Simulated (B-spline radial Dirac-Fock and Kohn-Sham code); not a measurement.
**Photoabsorption cross section of No⁷⁺ by shell**

System: nobelium as No⁷⁺ in the configuration [Rn] 5f9.

Method: the independent-particle Dirac-Slater model, thresholds from Dirac-Fock. Computed with a radial atomic solver.

Computed thresholds (eV): K 149324.9, L1 29358.1, L2 28382.8, L3 21977.7, M1 7813.3, M2 7367.7, M3 5841.1, M4 5159.4, M5 4873.9, N1 2231.6, N2 2023.5, N3 1601.7, N4 1276.8, N5 1202.8, N6 773.3, N7 753.2, O1 619.8, O2 530.8, O3 420.4, O4 287.5, O5 270.7, O6 122.4, O7 119.5, P1 176.9, P2 144.3, P3 120.5.

| photon energy (eV) | total (b) | K (%) | L (%) | M (%) | N (%) | O (%) | P (%) |
| --- | --- | --- | --- | --- | --- | --- | --- |
| 129 | 1.309e+07 | – | – | – | – | 97.7 | 2.3 |
| 268 | 262100 | – | – | – | – | 32.4 | 67.6 |
| 275 | 507400 | – | – | – | – | 66.6 | 33.4 |
| 613 | 844700 | – | – | – | – | 93.9 | 6.1 |
| 827 | 4.314e+06 | – | – | – | 84.7 | 14.5 | 0.8 |
| 1630 | 1.688e+06 | – | – | – | 85.6 | 13.6 | 0.8 |
| 1680 | 1.589e+06 | – | – | – | 85.5 | 13.7 | 0.8 |
| 1780 | 1.411e+06 | – | – | – | 85.2 | 14.0 | 0.8 |
| 1860 | 1.287e+06 | – | – | – | 85.0 | 14.1 | 0.8 |
| 2080 | 1.028e+06 | – | – | – | 84.7 | 14.4 | 0.9 |
| 2380 | 782600 | – | – | – | 84.4 | 14.7 | 0.9 |
| 3190 | 408500 | – | – | – | 83.3 | 15.6 | 1.1 |
| 3950 | 249800 | – | – | – | 82.5 | 16.2 | 1.3 |
| 4420 | 191900 | – | – | – | 82.1 | 16.6 | 1.4 |
| 7260 | 203300 | – | – | 71.2 | 23.2 | 5.2 | 0.5 |
| 8390 | 156800 | – | – | 73.8 | 20.9 | 4.8 | 0.5 |
| 9330 | 120500 | – | – | 73.8 | 20.8 | 4.8 | 0.6 |
| 18700 | 20800 | – | – | 73.5 | 20.6 | 5.2 | 0.8 |
| 25000 | 22230 | – | 55.7 | 32.5 | 9.1 | 2.3 | 0.4 |
| 32700 | 18330 | – | 73.2 | 19.6 | 5.5 | 1.4 | 0.2 |
| 47300 | 7184 | – | 74.0 | 19.0 | 5.3 | 1.4 | 0.3 |
| 107000 | 848.9 | – | 74.5 | 18.6 | 5.2 | 1.4 | 0.3 |

Run: 5.3 s of CPU time on 1 thread of Neoverse-V1 (shared host), peak memory 0.42 GiB.
